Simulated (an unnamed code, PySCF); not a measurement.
Process, species as SMILES: CNB(Cl)NC + 5 [H][H] (H2) → B (BH3) + 2 C (CH4) + Cl (HCl) + 2 N (NH3)
Geometries: B3LYP-D3(BJ)/def2-TZVP minima from the unnamed code, one conformer each, not searched for the lowest.

Wanted: energy of full hydrogenation (0 K, with B3LYP-D3(BJ) harmonic zero-point energies from PySCF), in kcal/mol. Valence correlation only, unless marked. No spin-orbit coupling. Non-relativistic. CBS(X,Y): correlation extrapolated as X^-3; Hartree-Fock from the larger set.

```
level                                        program  energy of full hydrogenation (kcal/mol)
------------------------------------  --------------  ---------------------------------------
revPBE-D3(BJ)/def2-TZVPD             unnamed + dftd3                                     35.3
MP2/aug-cc-pV(D+d)Z                          unnamed                                     27.7
SCS-MP2/6-31G                                unnamed                                     45.4
CCSD/6-31G                                   unnamed                                     49.8
CCSD(T)/aug-cc-pV(D+d)Z                      unnamed                                     22.6
CCSD(T)/cc-pVTZ                              unnamed                                     30.0
CCSD(T)/CBS(cc-pV(T+d)Z,cc-pV(Q+d)Z)         unnamed                                     30.7
```
